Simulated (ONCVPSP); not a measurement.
## An odd input for ONCVPSP 4.0.1 (titanium (Ti))

Command:

```bash
oncvpsp.x < Ti.dat > Ti.out
```

Input:

```
# ATOM AND REFERENCE CONFIGURATION
# atsym  z   nc   nv     iexc    psfile
  Ti 22.00    5    2        4      upf
#
#   n    l    f
    1    0    2.00
    2    0    2.00
    2    1    6.00
    3    0    2.00
    3    1    6.00
    3    2    2.00
    4    0    2.00
#
# PSEUDOPOTENTIAL AND OPTIMIZATION
# lmax
    2
#
#   l,   rc,      ep,       ncon, nbas, qcut
    0    0.30    0.00    3    6    3.10
    1    2.40    0.06    4    7    3.30
    2    1.60    0.00    3    8    9.60
#
# LOCAL POTENTIAL
# lloc, lpopt,  rc(5),   dvloc0
    4    3    1.20    4.00
#
# VANDERBILT-KLEINMAN-BYLANDER PROJECTORs
# l, nproj, debl
    0    1    1.30
    1    2    3.00
    2    3    2.10
#
# MODEL CORE CHARGE
# icmod, fcfact, rcfact
    0    0.00    0.00
#
# LOG DERIVATIVE ANALYSIS
# epsh1, epsh2, depsh
   -2.00    5.00    0.02
#
# OUTPUT GRID
# rlmax, drl
    6.00    0.01
#
# TEST CONFIGURATIONS
# ncnf
    4
# nvcnf
#   n    l    f
    2
    3    2    2.00
    4    0    1.00
#
    2
    3    2    2.00
    4    0    0.00
#
    2
    3    2    1.00
    4    0    0.00
#
    2
    3    2    3.00
    4    0    1.00
#
```

This is an input that runs to its end, with one change: rc of l = 0 set to 0.30 bohr. The unchanged file is no sound one. Note: ghosts flagged at negative energy: s at -11.0 eV; GHOST(+) flagged for p at 99.6 eV. A true bound ghost makes a file unfit for plane-wave use.

Task: How does the run end?

Result: The program refuses the input: "test_data: rc < rc(lloc) for l = 0. Not allowed.".

```
ONCVPSP  (Optimized Norm-Conservinng Vanderbilt PSeudopotential)
scalar-relativistic version 4.0.1

test_data: rc < rc(lloc) for l = 0.  Not allowed.
ERROR: test_data found   1 ERROR; stopping
```
